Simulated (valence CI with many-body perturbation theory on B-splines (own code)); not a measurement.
Results of a calculation; reference values are marked as such.
# Th⁵⁸⁺: input, log and results

Level of theory: relativistic CI+MBPT: four valence electrons over a frozen Dirac-Fock core [Ar] 3d10, radial functions for each j: 11 s, 11 p, 10 d, 8 f, 5 g, 2 h, with the one-electron correlation potential Σ1 (screened to all orders), the two-electron term Σ2, the three-electron term Σ3, Breit, model QED; selected single and double excitations, second order for the rest, scaled by the run's own slope (own B-spline code, finite nucleus).

Command, and the settings that its task file holds:

```sh
python run_cv.py task.json out
```

```
atom Th  Z=90  mass_number=232  rms_radius_fm=5.7848
core [Ar] 3d10
valence 4s2 4p2
avg = 1
basis = M
breit = 1
cap = 32000
capref = 2000
cscale = 1
de = 0.0
dress = 0
eps = 2e-08
extrap = 1
h = 0.27
hh = 1
l2 = 3
lcore = 6
maxit = 60
n2 = 5
natural = 1
nlev = 150
nno = [5, 5, 5, 4, 2, 1]
nroot = 36
nsp = [6, 6, 5, 4, 3, 1]
pt2 = 1
qed = 1
rpa = 1
s1 = 1
s2 = 1
s3 = 1
screen = 1
tol = 2e-05
whole = 1
```

Problem. Roughly how long does this run take on one core of Arm Neoverse V2, and how much memory?

Solution. 2.7 min on 1 thread of Arm Neoverse V2, on a shared host, peak memory 0.98 GiB.

Log. The first blocks belong to the next ion, which gives the ionisation energy. Fields: 2J, parity (1 odd), roots, reference size, generating configurations, candidates as configurations/state functions, variational space P, stored matrix elements, Davidson steps; e2 is the range of second-order energies in hartree. The first line gives the box (bohr), its intervals, the orbitals and the steps of their self-consistent field. Window is the range of levels sought, series limit the energy at which the first omitted orbital would enter, core excitation an estimate of the first excitation out of the core, left out the lowest levels not solved, and shifts from estimates the range by which levels moved from their first estimate, all in cm⁻¹.

```
rmax 3.9 intervals 58 orbitals 83 references ['4s2 4p2', '4s 4p3', '4s2 4p 4d', '4s2 4p 4f', '4s 4p2 4d'] scf 3 t 1.5
2J=1 par=1 roots 2 ref 23 generators 3 cand 4477/6650 P 1896/2821 nnz 1.5e+06 it 5
2J=1 par=1 roots 2 ref 23 generators 9 cand 5288/8291 P 2478/3775 nnz 2.5e+06 it 5
   second order: generators 11 cand 4706/7337 e2 -0.00001 -0.00000
reference levels 1233, estimated 676, window 9796811 1/cm; series limit 23986842, core excitation 21172438
2J=0 par=0 roots 12 ref 43 generators 24 cand 32196/64405 P 4214/6399 nnz 2.6e+06 it 6
2J=0 par=0 roots 12 ref 43 generators 35 cand 31091/64140 P 13059/22159 nnz 2.6e+07 it 7
   second order: generators 39 cand 22246/48380 e2 -0.00010 -0.00000
2J=2 par=0 roots 18 ref 88 generators 24 cand 35093/176996 P 2047/6492 nnz 4.2e+06 it 5
2J=2 par=0 roots 18 ref 88 generators 35 cand 36045/189193 P 8647/32000 nnz 6.5e+07 it 8
   second order: generators 51 cand 38086/211541 e2 -0.00071 -0.00013
2J=4 par=0 roots 27 ref 127 generators 33 cand 37019/259468 P 2097/7228 nnz 5.3e+06 it 6
2J=4 par=0 roots 27 ref 127 generators 48 cand 40974/299285 P 7932/31998 nnz 6.4e+07 it 8
   second order: generators 67 cand 45231/366257 e2 -0.00194 -0.00035
2J=4 par=1 roots 27 ref 145 generators 29 cand 37066/259231 P 1954/6958 nnz 5e+06 it 10
2J=4 par=1 roots 27 ref 145 generators 51 cand 40946/299058 P 7786/31994 nnz 6e+07 it 9
   second order: generators 70 cand 46436/372540 e2 -0.00225 -0.00060
2J=2 par=1 roots 21 ref 114 generators 29 cand 36890/181979 P 2375/6399 nnz 3.8e+06 it 6
2J=2 par=1 roots 21 ref 114 generators 47 cand 38850/203419 P 9742/32000 nnz 5.5e+07 it 9
   second order: generators 65 cand 46248/264727 e2 -0.00130 -0.00028
2J=6 par=1 roots 24 ref 140 generators 27 cand 38817/306806 P 1797/6552 nnz 4.4e+06 it 7
2J=6 par=1 roots 24 ref 140 generators 47 cand 41216/344122 P 7560/31997 nnz 6e+07 it 9
   second order: generators 69 cand 49911/473655 e2 -0.00257 -0.00088
2J=6 par=0 roots 19 ref 108 generators 23 cand 37215/295327 P 1719/7201 nnz 5.8e+06 it 5
2J=6 par=0 roots 19 ref 108 generators 36 cand 36656/293272 P 6827/31996 nnz 6.7e+07 it 9
   second order: generators 55 cand 46194/407420 e2 -0.00179 -0.00067
2J=0 par=1 roots 8 ref 43 generators 18 cand 27765/51617 P 4187/6400 nnz 2.8e+06 it 4
2J=0 par=1 roots 8 ref 43 generators 28 cand 32380/68299 P 12987/22536 nnz 2.6e+07 it 5
   second order: generators 38 cand 30011/67670 e2 -0.00007 -0.00001
2J=8 par=0 roots 13 ref 91 generators 20 cand 34634/282875 P 1993/7079 nnz 5.2e+06 it 6
...
2J=10 par=0 roots 4 ref 52 generators 16 cand 30940/230504 P 6866/31993 nnz 8.1e+07 it 5
   second order: generators 30 cand 34933/304480 e2 -0.00031 -0.00011
2J=10 par=1 roots 7 ref 76 generators 13 cand 31010/230438 P 2121/6396 nnz 4e+06 it 5
2J=10 par=1 roots 7 ref 76 generators 26 cand 38319/305435 P 7377/31987 nnz 6.5e+07 it 8
   second order: generators 41 cand 37470/327657 e2 -0.00076 -0.00038
2J=12 par=1 roots 2 ref 41 generators 5 cand 17787/112668 P 1950/6396 nnz 4.7e+06 it 4
2J=12 par=1 roots 2 ref 41 generators 11 cand 24483/168165 P 5580/25921 nnz 6.5e+07 it 5
   second order: generators 20 cand 29058/227260 e2 -0.00012 -0.00009
left out: unestimated 13585987, estimated 10484575, shifts from estimates -12 to 78
operators 2.8
```

The Davidson iterations converged.

The last digits are not significant, and no measured levels were compared; by estimate large intervals hold to a few tenths of a per cent, small ones and those within an open d or f shell to about a per cent. Among the levels kept, up to 430 cm⁻¹ of a level comes from second order outside the variational space, and about a tenth of that is noise between levels of different J, which matters for small intervals.

```yaml
Valence_energy: -607.103 hartree
Ionisation_energy: "3944.7 eV (NIST: 3943 ± 6 eV (theoretical))"
Reference_configurations_for_the_orbitals: 4s2 4p2, 4s 4p3, 4s2 4p 4d, 4s2 4p 4f, 4s 4p2 4d
Radial_orbitals: 83
Box_radius: 3.932 bohr
Largest_variational_space: 32000
Lowest_levels: (4s^2 4p1/2^2) J=0 0.00, (4s^2 4p1/2 4p3/2) J=1 270.42, (4s^2 4p1/2 4p3/2) J=2 276.02, (4s 4p1/2^2 4p3/2) J=2 411.05, (4s 4p1/2^2 4p3/2) J=1 430.23, (4s^2 4p1/2 4d3/2) J=2 481.00, (4s^2 4p1/2 4d3/2) J=1 506.31, (4s^2 4p1/2 4d5/2) J=2 550.77, (4s^2 4p3/2^2) J=2 550.79, (4s^2 4p1/2 4d5/2) J=3 552.06, (4s^2 4p3/2^2) J=0 562.94, (4s 4p1/2^2 4d3/2) J=1 623.25, (4s 4p1/2^2 4d3/2) J=2 628.48, (4s 4p1/2 4p3/2^2) J=2 [a] 675.80 eV
```

Levels are named by their leading jj configuration (3d3/2^4 stands for four electrons in 3d with j = 3/2), which in mixed levels can hold well under half, so a name can repeat and another be missing. Letters in brackets count levels of one name in rising energy.
